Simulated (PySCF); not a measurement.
These are PBE-D3(BJ)/def2-TZVP // B3LYP-D3(BJ)/def2-TZVP (PySCF) values and carry that method's errors.

```python
import json, numpy as np
from pyscf import gto, dft
from fastk import lowrank_exchange
atoms = """
B     -1.043116    -0.081178    -0.011171
Si     0.874694     0.068138     0.009275
H     -1.559756    -1.091399     0.345551
H     -1.702450     0.837374    -0.380273
H      1.799023    -1.001530     0.445432
H      1.631606     1.268596    -0.408813
"""
def scf(charge, spin, dm0=None):
    mol = gto.M(atom=atoms, basis='def2-tzvp', ecp={}, charge=charge, spin=spin, verbose=4, max_memory=5040)
    mf = dft.KS(mol, xc='pbe').density_fit(auxbasis="def2-universal-jkfit")
    mf.disp = 'd3bj'
    mf.grids.level = 3
    mf.conv_tol = 1e-8
    mf.max_cycle = 60
    mf.kernel(dm0)
    if not mf.converged:
        mf = mf.newton().run(mf.mo_coeff, mf.mo_occ).undo_soscf()
    return mf
mf = scf(0, 1)
lowrank_exchange(mf)  # same exchange matrices as the stock routine, built faster for response steps
mo, _, stable, _ = mf.stability(return_status=True)
if not stable:
    mf.kernel(mf.make_rdm1(mo, mf.mo_occ))
e, occ = np.ravel(mf.mo_energy), np.ravel(mf.mo_occ)
ev = 27.211386245988
occupied, empty = np.sort(e[occ > 0]) * ev, np.sort(e[occ == 0]) * ev
print("highest occupied levels (eV):", np.round(occupied[-6:], 3))
print("lowest empty levels (eV):", np.round(empty[:6], 3))
res = dict(converged=bool(mf.converged), energy=mf.e_tot, dispersion=float(mf.get_dispersion()) if mf.do_disp() else 0.0, nlc=bool(mf.do_nlc()), nao=mf.mol.nao, cycles=mf.cycles,
           occupied=occupied[-8:].tolist(), empty=empty[:8].tolist(), dipole=mf.dip_moment().tolist(), s2=float(mf.spin_square()[0]),
           mulliken=mf.mulliken_pop(verbose=3)[1].tolist(), meta_lowdin=mf.mulliken_meta(verbose=3)[1].tolist())
res["spin_pop"] = mf.mulliken_spin_pop(verbose=3)[1].tolist()
json.dump(res, open("result.json", "w"))
```

Output (fastk is a local helper that only speeds up exchange builds; the second block of atomic charges is the meta-Löwdin one):

```
nuclear repulsion = 41.9737869606784
number of shells = 40
number of NR pGTOs = 141
number of NR cGTOs = 92
basis = def2-tzvp
ecp = {}

******** <class 'pyscf.df.df_jk.DFUKS'> ********
method = DFUKS
initial guess = minao
damping factor = 0
level_shift factor = 0
DIIS = <class 'pyscf.scf.diis.CDIIS'>
diis_start_cycle = 1
diis_space = 8
diis_damp = 0
SCF conv_tol = 1e-08
SCF conv_tol_grad = None
SCF max_cycles = 60
direct_scf = False
number electrons alpha = 12  beta = 11
XC library pyscf.dft.libxc version 7.1.2
    S. Lehtola, C. Steigemann, M. J. T. Oliveira, and M. A. L. Marques,  SoftwareX 7, 1–5 (2018)
XC functionals = pbe
    J. P. Perdew, K. Burke, and M. Ernzerhof,  Phys. Rev. Lett. 77, 3865 (1996)
    J. P. Perdew, K. Burke, and M. Ernzerhof,  Phys. Rev. Lett. 78, 1396 (1997)
    J. P. Perdew, K. Burke, and M. Ernzerhof,  Phys. Rev. Lett. 77, 3865 (1996)
    J. P. Perdew, K. Burke, and M. Ernzerhof,  Phys. Rev. Lett. 78, 1396 (1997)
radial grids:
    Treutler-Ahlrichs [JCP 102, 346 (1995); DOI:10.1063/1.469408] (M4) radial grids

becke partition: Becke, JCP 88, 2547 (1988); DOI:10.1063/1.454033
grids dens level: 3
symmetrized grids: False
small_rho_cutoff = 0
tot grids = 72464
Calc dispersion correction with DFTD3.
Parameters: xc=pbe, version=d3bj, atm=False
init E= -316.316588230368
  alpha nocc = 12  HOMO = -0.213999218443627  LUMO = -0.10017442375616
  beta  nocc = 11  HOMO = -0.337593873781458  LUMO = -0.213999218443629

WARN: HOMO -0.213999218443627 >= LUMO -0.213999218443629

cycle= 1 E= -316.430492009159  delta_E= -0.114  |g|= 0.249  |ddm|= 1.23
  alpha nocc = 12  HOMO = -0.201366681060118  LUMO = -0.00328260032233293
  beta  nocc = 11  HOMO = -0.207537591522978  LUMO = -0.165661357536029
  HOMO = -0.20136668106  LUMO = -0.165661357536  gap/eV = 0.97159
cycle= 2 E= -316.354617095556  delta_E= 0.0759  |g|= 0.378  |ddm|= 0.74
  alpha nocc = 12  HOMO = -0.203321754183019  LUMO = -0.0471412870815087
  beta  nocc = 11  HOMO = -0.272456258031808  LUMO = -0.160472980174488
  HOMO = -0.203321754183  LUMO = -0.160472980174  gap/eV = 1.16597
cycle= 3 E= -316.479668466199  delta_E= -0.125  |g|= 0.0297  |ddm|= 0.513
  alpha nocc = 12  HOMO = -0.205276287929214  LUMO = -0.0489630379114931
  beta  nocc = 11  HOMO = -0.273651365810696  LUMO = -0.159091648859414
  HOMO = -0.205276287929  LUMO = -0.159091648859  gap/eV = 1.25675
cycle= 4 E= -316.480415892386  delta_E= -0.000747  |g|= 0.0118  |ddm|= 0.043
  alpha nocc = 12  HOMO = -0.207040975097009  LUMO = -0.0494874769722067
  beta  nocc = 11  HOMO = -0.275316203176786  LUMO = -0.159557072919037
  HOMO = -0.207040975097  LUMO = -0.159557072919  gap/eV = 1.29210
cycle= 5 E= -316.48053615255  delta_E= -0.00012  |g|= 0.00256  |ddm|= 0.0133
  alpha nocc = 12  HOMO = -0.206307170189593  LUMO = -0.0488740788153557
  beta  nocc = 11  HOMO = -0.274523025535387  LUMO = -0.158539827156593
  HOMO = -0.20630717019  LUMO = -0.158539827157  gap/eV = 1.29982
cycle= 6 E= -316.480540309959  delta_E= -4.16e-06  |g|= 0.000936  |ddm|= 0.00422
  alpha nocc = 12  HOMO = -0.206552400484473  LUMO = -0.0490433421168035
  beta  nocc = 11  HOMO = -0.274789799163644  LUMO = -0.158669582223091
  HOMO = -0.206552400484  LUMO = -0.158669582223  gap/eV = 1.30296
cycle= 7 E= -316.480540991225  delta_E= -6.81e-07  |g|= 0.000172  |ddm|= 0.00132
  alpha nocc = 12  HOMO = -0.206558283360986  LUMO = -0.0490548147896739
  beta  nocc = 11  HOMO = -0.274826829533371  LUMO = -0.158671382049436
  HOMO = -0.206558283361  LUMO = -0.158671382049  gap/eV = 1.30307
cycle= 8 E= -316.480541022812  delta_E= -3.16e-08  |g|= 2.73e-05  |ddm|= 0.000305
  alpha nocc = 12  HOMO = -0.206555905894156  LUMO = -0.0490555206403496
  beta  nocc = 11  HOMO = -0.274824122008672  LUMO = -0.158669296632551
  HOMO = -0.206555905894  LUMO = -0.158669296633  gap/eV = 1.30306
cycle= 9 E= -316.480541023731  delta_E= -9.19e-10  |g|= 4.88e-06  |ddm|= 6.56e-05
  alpha nocc = 12  HOMO = -0.206556068925417  LUMO = -0.0490561819869573
  beta  nocc = 11  HOMO = -0.274824743934104  LUMO = -0.158669907314804
  HOMO = -0.206556068925  LUMO = -0.158669907315  gap/eV = 1.30305
Extra cycle  E= -316.480541023755  delta_E= -2.44e-11  |g|= 2.83e-06  |ddm|= 9.71e-06
converged SCF energy = -316.480541023755  <S^2> = 0.75412451  2S+1 = 2.0041203
uhf_internal: lowest eigs of H = [0.2072087  0.25690813 0.28429156]
<class 'pyscf.df.df_jk.DFUKS'> wavefunction is stable in the internal stability analysis
highest occupied levels (eV): [-9.1   -8.135 -8.093 -7.701 -7.478 -5.621]
lowest empty levels (eV): [-4.318 -2.296 -1.335 -0.229  0.376  0.527]
Calc dispersion correction with DFTD3.
Parameters: xc=pbe, version=d3bj, atm=False
Dipole moment(X, Y, Z, Debye):  1.10354,  0.08598,  0.01169
 ** Mulliken atomic charges   ( Nelec_alpha | Nelec_beta ) **
charge of  0B =     -0.11064  (     2.72098      2.38966 )
charge of  1Si =      0.03624  (     7.34909      6.61467 )
charge of  2H =      0.03006  (     0.47893      0.49101 )
charge of  3H =      0.03006  (     0.47893      0.49101 )
charge of  4H =      0.00714  (     0.48604      0.50683 )
charge of  5H =      0.00714  (     0.48604      0.50683 )
 ** Mulliken pop alpha/beta on meta-lowdin orthogonal AOs **
 ** Mulliken atomic charges   ( Nelec_alpha | Nelec_beta ) **
charge of  0B =     -0.34775  (     2.83674      2.51101 )
charge of  1Si =      0.36834  (     7.18236      6.44930 )
charge of  2H =      0.04524  (     0.47215      0.48261 )
charge of  3H =      0.04524  (     0.47215      0.48261 )
charge of  4H =     -0.05554  (     0.51830      0.53724 )
charge of  5H =     -0.05554  (     0.51830      0.53724 )
 ** Mulliken Spin Density (per atom)  **
spin density of  0 B =      0.33131
spin density of  1 Si =      0.73442
spin density of  2 H =     -0.01208
spin density of  3 H =     -0.01208
spin density of  4 H =     -0.02079
spin density of  5 H =     -0.02079
```

Cost: very roughly 2.2 core-minutes.
